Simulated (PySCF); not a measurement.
PySCF was given this input:
```python
from pyscf import gto, scf

mol = gto.M(
    atom='''
As    0.000000    0.000000    0.000000
''',
    basis='def2-tzvp',
    charge=0,
    spin=3,
    verbose=5,
)

mf = scf.UHF(mol)
mf.kernel()
mf.analyze()
```

### Question
Predict the <S^2> from HF/def2-TZVP (PySCF).

### Answer
3.751

### Question
What is the computed HOMO energy (HF/def2-TZVP)?

### Answer
-10.04 eV

These values belong to the state on which the SCF converged, which isn't shown to be the lowest.
